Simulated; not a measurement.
Series: Si29H36 with surface Si-H replaced by Si-Cl. Gas-phase values, no solvent. Each species was relaxed from one start; no search for lower structures was made at this level. All members: neutral, multiplicity 1. Level: PBE-D3(BJ)/def2-SVP.

| species | k (number of Cl groups) | HOMO–LUMO gap (eV) |
|---|---|---|
| Si29H36 nanodot | 0 | 3.78 |
| Si29H35(Cl)1 nanodot, groups spread as far apart as possible | 1 | 3.66 |
| Si29H34(Cl)2 nanodot, groups spread as far apart as possible | 2 | 3.55 |
| Si29H32(Cl)4 nanodot, groups spread as far apart as possible | 4 | 3.56 |
| Si29H30(Cl)6 nanodot, groups spread as far apart as possible | 6 | withheld |
| Si29H27(Cl)9 nanodot, groups spread as far apart as possible | 9 | 3.00 |

Question: Fit HOMO–LUMO gap = a + b·x to the 5 complete rows by least squares, with x = k, the number of Cl groups. Give a, b and the rms residual, and predict the withheld value.

Answer: Means of the 5 rows: x̄ = 3.2, ȳ = 3.51 eV. Σ(x − x̄)² = 50.8 and Σ(x − x̄)(y − ȳ) = -4.16, so b = -0.082 and a = ȳ − b·x̄ = 3.772 eV. The rms residual is 0.062 eV. At x = 6 the line gives 3.28 eV. The run for Si29H30(Cl)6 nanodot, groups spread as far apart as possible gave 3.34 eV, so the line is off by 0.06 eV, within twice the rms residual.

Codes: unnamed code.
